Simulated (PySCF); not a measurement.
Isomers of C8H8O2.

All values: PBE0/pcSseg-1 (PySCF) at GFN2-xTB geometries, gas phase, one conformer each.

(1) Rank by HOMO–LUMO gap, highest first.
A. `[CH2:1]=[C:2]=[C:3]([CH2:4][C:5]#[C:6][CH3:7])[C:8](=[O:9])[OH:10]` with C2–C3–C4–C5 88°, C2–C3–C8–O9 173°, C3–C8–O10–H 180°
B. `[CH3:1][c:2]1[c:3]([CH:4]2[CH2:5][CH2:6]2)[c:7](=[O:8])[c:9]1=[O:10]` with C2–C3–C4–C5 148°
C. `[cH:1]1[cH:2][cH:3][c:4]2[c:5]([cH:6]1)[O:7][CH2:8][CH2:9][O:10]2` with C4–C5–O7–C8 -15°, C5–O7–C8–C9 45°, O7–C8–C9–O10 -63°, C8–C9–O10–C4 45°
D. `[CH2:1]=[C:2]1[CH:3]=[CH:4]/[C:5]1=[CH:6]/[O:7][C:8]([CH3:9])=[O:10]` with C5–C6–O7–C8 180°, C6–O7–C8–C9 180°
E. `[O:1]=[C:2]1[CH:3]=[C:4]([CH:5]2[CH2:6][CH2:7]2)[C:8](=[O:9])[CH2:10]1` with C3–C4–C5–C6 35°
F. `[CH:1]#[C:2]/[CH:3]=[CH:4]/[C:5](=[O:6])[C:7](=[CH2:8])[O:9][CH3:10]` with C3–C4–C5–O6 0°, C4–C5–C7–C8 180°, C5–C7–O9–C10 180°

(2) Rank by the lowest IAO charge on any atom, lowest value first.
A. `[O:1]=[C:2]1[CH:3]=[C:4]([CH:5]2[CH2:6][CH2:7]2)[C:8](=[O:9])[CH2:10]1` with C3–C4–C5–C6 35°
B. `[CH:1]#[C:2]/[CH:3]=[CH:4]/[C:5](=[O:6])[C:7](=[CH2:8])[O:9][CH3:10]` with C3–C4–C5–O6 0°, C4–C5–C7–C8 180°, C5–C7–O9–C10 180°
C. `[CH3:1][c:2]1[c:3]([CH:4]2[CH2:5][CH2:6]2)[c:7](=[O:8])[c:9]1=[O:10]` with C2–C3–C4–C5 148°
D. `[CH2:1]=[C:2]=[C:3]([CH2:4][C:5]#[C:6][CH3:7])[C:8](=[O:9])[OH:10]` with C2–C3–C4–C5 88°, C2–C3–C8–O9 173°, C3–C8–O10–H 180°
E. `[cH:1]1[cH:2][cH:3][c:4]2[c:5]([cH:6]1)[O:7][CH2:8][CH2:9][O:10]2` with C4–C5–O7–C8 -15°, C5–O7–C8–C9 45°, O7–C8–C9–O10 -63°, C8–C9–O10–C4 45° (1,4-benzodioxane)
F. `[O:1]=[c:2]1[cH:3][cH:4][cH:5][c:6]([CH2:7][OH:8])[cH:9][cH:10]1` with C5–C6–C7–O8 -16°, C6–C7–O8–H -64°

(3) Rank by the lowest Hirshfeld charge on any atom, highest value first.
A. `[CH2:1]=[C:2]=[C:3]([CH2:4][C:5]#[C:6][CH3:7])[C:8](=[O:9])[OH:10]` with C2–C3–C4–C5 88°, C2–C3–C8–O9 173°, C3–C8–O10–H 180°
B. `[CH2:1]=[C:2]=[C:3]([C:4]#[C:5][CH2:6][CH3:7])[C:8](=[O:9])[OH:10]` with C2–C3–C8–O9 0°, C3–C8–O10–H 180°
C. `[CH:1]#[C:2]/[CH:3]=[CH:4]/[C:5](=[O:6])[C:7](=[CH2:8])[O:9][CH3:10]` with C3–C4–C5–O6 0°, C4–C5–C7–C8 180°, C5–C7–O9–C10 180°
D. `[CH3:1][O:2][c:3]1[cH:4][cH:5][c:6]([CH:7]=[O:8])[cH:9][cH:10]1` with C1–O2–C3–C4 0°, C5–C6–C7–O8 0° (p-anisaldehyde)
E. `[cH:1]1[cH:2][cH:3][c:4]2[c:5]([cH:6]1)[O:7][CH2:8][CH2:9][O:10]2` with C4–C5–O7–C8 -15°, C5–O7–C8–C9 45°, O7–C8–C9–O10 -63°, C8–C9–O10–C4 45°
F. `[CH2:1]=[C:2]1[CH:3]=[CH:4]/[C:5]1=[CH:6]/[O:7][C:8]([CH3:9])=[O:10]` with C5–C6–O7–C8 180°, C6–O7–C8–C9 180°

Results:

(1) C (6.20 eV), A (5.99 eV), D (5.53 eV), B (5.14 eV), E (4.71 eV), F (4.58 eV).

(2) F (-0.535 e), D (-0.480 e), C (-0.442 e), B (-0.426 e), A (-0.406 e), E (-0.342 e).

(3) E (-0.120 e), C (-0.222 e), D (-0.236 e), F (-0.253 e), A (-0.264 e), B (-0.281 e).

All values together:

```
               SMILES  μ (D)  HOMO (eV)  LUMO (eV)  lowest IAO charge (e)  highest IAO charge (e)  lowest Hirshfeld charge (e)  highest Hirshfeld charge (e)
   C=C=C(CC#CC)C(=O)O   2.30      -7.16      -1.17             -0.480 (O)              +0.528 (C)                   -0.264 (O)                    +0.204 (C)
   C=C=C(C#CCC)C(=O)O   2.10      -6.89      -1.46             -0.473 (O)              +0.532 (C)                   -0.281 (O)                    +0.204 (C)
     c1ccc2c(c1)OCCO2   1.54      -6.27      -0.07             -0.342 (O)              +0.165 (H)                   -0.120 (O)                    +0.058 (H)
 Cc1c(C2CC2)c(=O)c1=O   5.97      -6.87      -1.73             -0.442 (C)              +0.309 (C)                   -0.243 (O)                    +0.132 (C)
   C=C=C(C#CC)CC(=O)O   2.10      -6.66      -0.64             -0.479 (O)              +0.539 (C)                   -0.279 (O)                    +0.214 (C)
      CC#CCC1=COC=CO1   0.71      -5.47       0.04             -0.436 (C)              +0.182 (H)                   -0.118 (O)                    +0.064 (H)
      O=c1cccc(CO)cc1   3.70      -6.90      -2.31             -0.535 (O)              +0.352 (H)                   -0.273 (O)                    +0.168 (H)
 C#C/C=C/C(=O)C(=C)OC   3.32      -7.13      -2.55             -0.426 (O)              +0.349 (C)                   -0.222 (O)                    +0.141 (C)
 C=C1C=C/C1=C/OC(C)=O   1.75      -6.58      -1.05             -0.475 (C)              +0.531 (C)                   -0.253 (O)                    +0.223 (C)
O=C1C=C(C2CC2)C(=O)C1   3.00      -7.31      -2.60             -0.406 (O)              +0.375 (C)                   -0.243 (O)                    +0.159 (C)
      CC#CC#CC(=O)OCC   2.91      -7.34      -1.77             -0.444 (O)              +0.507 (C)                   -0.243 (O)                    +0.211 (C)
      COc1ccc(C=O)cc1   4.10      -6.92      -1.57             -0.411 (O)              +0.247 (C)                   -0.236 (O)                    +0.110 (C)
```

Conformers: `[CH2:1]=[C:2]=[C:3]([CH2:4][C:5]#[C:6][CH3:7])[C:8](=[O:9])[OH:10]` with C2–C3–C4–C5 88°, C2–C3–C8–O9 173°, C3–C8–O10–H 180°; `[CH2:1]=[C:2]=[C:3]([C:4]#[C:5][CH2:6][CH3:7])[C:8](=[O:9])[OH:10]` with C2–C3–C8–O9 0°, C3–C8–O10–H 180°; `[cH:1]1[cH:2][cH:3][c:4]2[c:5]([cH:6]1)[O:7][CH2:8][CH2:9][O:10]2` with C4–C5–O7–C8 -15°, C5–O7–C8–C9 45°, O7–C8–C9–O10 -63°, C8–C9–O10–C4 45°; `[CH3:1][c:2]1[c:3]([CH:4]2[CH2:5][CH2:6]2)[c:7](=[O:8])[c:9]1=[O:10]` with C2–C3–C4–C5 148°; `[CH2:1]=[C:2]=[C:3]([C:4]#[C:5][CH3:6])[CH2:7][C:8](=[O:9])[OH:10]` with C2–C3–C7–C8 107°, C3–C7–C8–O9 -88°, C7–C8–O10–H -176°; `[CH3:1][C:2]#[C:3][CH2:4][C:5]1=[CH:6][O:7][CH:8]=[CH:9][O:10]1` with C3–C4–C5–C6 1°; `[O:1]=[c:2]1[cH:3][cH:4][cH:5][c:6]([CH2:7][OH:8])[cH:9][cH:10]1` with C5–C6–C7–O8 -16°, C6–C7–O8–H -64°; `[CH:1]#[C:2]/[CH:3]=[CH:4]/[C:5](=[O:6])[C:7](=[CH2:8])[O:9][CH3:10]` with C3–C4–C5–O6 0°, C4–C5–C7–C8 180°, C5–C7–O9–C10 180°; `[CH2:1]=[C:2]1[CH:3]=[CH:4]/[C:5]1=[CH:6]/[O:7][C:8]([CH3:9])=[O:10]` with C5–C6–O7–C8 180°, C6–O7–C8–C9 180°; `[O:1]=[C:2]1[CH:3]=[C:4]([CH:5]2[CH2:6][CH2:7]2)[C:8](=[O:9])[CH2:10]1` with C3–C4–C5–C6 35°; `[CH3:1][C:2]#[C:3][C:4]#[C:5][C:6](=[O:7])[O:8][CH2:9][CH3:10]` with C5–C6–O8–C9 -179°, C6–O8–C9–C10 -83°; `[CH3:1][O:2][c:3]1[cH:4][cH:5][c:6]([CH:7]=[O:8])[cH:9][cH:10]1` with C1–O2–C3–C4 0°, C5–C6–C7–O8 0°.

Run times: 12 timed runs behind this (PBE0/pcSseg-1 NMR shielding; inputs of 18 atoms) needed 30 s to 3.5 min of wall time each (median 38 s), on one thread of various Arm Neoverse and Intel Xeon processors (where recorded). Some hosts were shared with other jobs, which can slow a run.
